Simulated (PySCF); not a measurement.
Species: 2H-pyran-2-one, C₅H₄O₂.
Numbering: `[O:1]=[c:2]1[cH:3][cH:4][cH:5][cH:6][o:7]1` (hydrogens: H8 on C3; H9 on C4; H10 on C5; H11 on C6)

Geometry (PBE0-D3(BJ)/def2-SVP, Å), atoms numbered from 1 in this order:
```xyz
11
C5H4O2 angstrom
O     -1.797   -1.870   -0.051
C     -0.955   -1.021   -0.048
C     -1.146    0.418   -0.034
C     -0.091    1.273   -0.025
C      1.247    0.768   -0.032
C      1.407   -0.576   -0.049
O      0.386   -1.428   -0.058
H     -2.181    0.760   -0.029
H     -0.262    2.353   -0.013
H      2.116    1.425   -0.024
H      2.374   -1.086   -0.058
```

Computed, not measured: core-valence-separated Tamm–Dancoff BHandHLYP/aug-pcX-1 (pcseg-1 on H) in PySCF, non-relativistic, gas phase, PBE0-D3(BJ)/def2-SVP geometry. The energies are unshifted.

The lowest roots of each edge with f over 0.003 (five at most, numbered afresh; weaker and dark ones are left out), with transition dipoles (au) in the frame of the coordinates:

```tsv
root	edge	E (eV)	f	μx	μy	μz
1	C	282.46	0.0588	0.0000	-0.0010	0.0922
2	C	282.51	0.0464	0.0000	-0.0008	0.0818
3	C	283.26	0.0381	-0.0001	0.0009	-0.0741
4	C	283.81	0.0678	0.0002	-0.0013	0.0987
5	C	284.85	0.0240	0.0000	-0.0007	0.0587
6	O	529.18	0.0398	0.0002	-0.0005	0.0554
7	O	531.99	0.0262	0.0001	-0.0006	0.0449
8	O	534.74	0.0073	-0.0221	0.0086	0.0004
```

Q: What is the unit vector of the normal of the molecular plane, and which share of each root's |μ|² lies along it?

A: (0.00, -0.01, 1.00), up to sign.

| root | core hole on | share along it | final orbital under reflection in the plane |
| --- | --- | --- | --- |
| 1 | C4 | 1.00 | odd |
| 2 | C3 | 1.00 | odd |
| 3 | C5 | 1.00 | odd |
| 4 | C6 | 1.00 | odd |
| 5 | C5 | 1.00 | odd |
| 6 | O1 | 1.00 | odd |
| 7 | O7 | 1.00 | odd |
| 8 | O1 | 0.00 | even |

The 1s orbitals of atoms in the plane are even under the reflection, so light polarised along the normal reaches odd orbitals alone (the out-of-plane π set) and light polarised in the plane even ones.

Q: For fixed molecules, how does the intensity of root 1 change when the electric field is turned 45° away from the normal of the molecular plane?

A: Intensity goes as (E·μ)², and μ lies along that direction, so it falls to cos²45° = 0.50 of its maximum; it vanishes at 90°.

Q: Molecules are fixed in this frame and the field points along (1, 1, 0)/√2. What effective strengths 3 f cos²θ do the roots have (θ between field and μ)?

A: root 1 (C4): 0.000, root 2 (C3): 0.000, root 3 (C5): 0.000, root 4 (C6): 0.000, root 5 (C5): 0.000, root 6 (O1): 0.000, root 7 (O7): 0.000, root 8 (O1): 0.004. Root 8 is the strongest. Averaged over all orientations cos²θ is 1/3, which gives f back.

The PySCF run behind this (11 atoms in its input) took 58 s (wall time) on one thread of Intel Xeon at 2.5 GHz, with a peak memory of 0.91 GiB. The host was shared with other jobs.
